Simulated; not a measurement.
`[CH3][Sn]([NH2])([F])[F]` + H₂S → `[CH3][Sn]([F])([F])[SH]` + NH₃  (ligand exchange at the Sn–N bond)

Program: an electronic-structure code. Geometries: PBE0-D4/def2-TZVP. ΔE: electronic, gas phase. CCSD(T)/CBS is the MP2 limit (def2-TZVPP, def2-QZVPP) plus CCSD(T) − MP2 in def2-TZVPP, frozen cores. This one scheme is used for every species. Functionals use def2-TZVPP. HSE06 is defined as in plane-wave codes. Elements past krypton have def2 core potentials. For Sn outer-core shells are correlated without core-valence functions, which leaves a few kJ/mol of doubt a bond. Each species was taken in one conformer, which may not be the lowest.

`[CH3][Sn]([NH2])([F])[F]`:

Cartesian coordinates in Å:
```
C -1.360 -0.626 0.885
Sn 0.503 -0.015 0.117
N 0.637 1.011 -1.597
F 1.374 1.087 1.423
F 1.606 -1.577 -0.065
H -1.854 -1.272 0.161
H -1.974 0.252 1.078
H -1.188 -1.171 1.812
H 1.197 1.848 -1.477
H 1.058 0.463 -2.337
```

H₂S:

```xyz
3

S    -0.248    0.334    0.459
H     0.151   -0.942    0.348
H     0.097    0.608   -0.807
```

`[CH3][Sn]([F])([F])[SH]`:

Z-matrix (Å, degrees):
```
C
Sn 1 2.110
H 1 1.089 2 109.3
H 1 1.089 2 107.9 3 119.7
H 1 1.089 2 109.3 3 -120.7
F 2 1.912 1 109.8 3 -175.6
F 2 1.912 1 109.9 3 -65.7
S 2 2.368 1 119.3 3 59.3
H 8 1.345 2 91.6 1 -179.8
```

NH₃:

Cartesian coordinates in Å:
```
N 0.109 -0.032 -0.258
H 0.374 0.854 0.154
H -0.903 -0.063 -0.271
H 0.420 -0.758 0.375
```

Question: Is it downhill or uphill in electronic energy at CCSD(T)/CBS, and by how much? (Estimate.)

Answer: The calculation gave: Downhill: ΔE = -58.0 kJ/mol.

Question: What do these levels give: LDA (SPW92), HSE06-D4, BLYP, CAM-B3LYP, MP2/def2-TZVPP, CCSD/def2-TZVPP? (Estimate.)

Answer: Computed: LDA (SPW92) -59.3, HSE06-D4 -63.9, BLYP -57.4, CAM-B3LYP -54.0, MP2/def2-TZVPP -57.0, CCSD/def2-TZVPP -53.1 kJ/mol.

Largest T1 diagnostic among the species: 0.013.

At CCSD(T), def2-SVP lies +3.4 kJ/mol from the extrapolated value and def2-TZVPP +4.2 kJ/mol. Leaving LDA and LC-ωPBE aside and taking each functional with its dispersion term where it has one, the values, not all of them listed here, spread over 8.6 kJ/mol, from HSE06-D4 to CAM-B3LYP-D4.

Wall times of runs on species here (3 to 10 atoms): PBE0-D4/def2-TZVPP single point (4 runs), 0.25 to 3.4 s each on 2 to 4 threads; CAM-B3LYP-D4/def2-TZVPP single point (4 runs), 0.25 to 3.9 s each on 2 to 4 threads; CCSD(T)/def2-SVP single point (4 runs), 0.15 to 8.5 s each on 2 to 4 threads; CCSD(T)/def2-QZVPP single point (2 runs), 8 to 10 s each on 2 threads; PBE0-D4/def2-TZVP vibrational analysis (4 runs), 2.9 s to 2.4 min each on 2 to 4 threads; PBE0-D4/def2-TZVP relaxation (4 runs), 0.6 s to 3.1 min each on 2 to 4 threads. They ran on AMD EPYC 7R13 or AMD EPYC 9R45 (where recorded). Some hosts were shared, so the times are rough. The program was a development build.
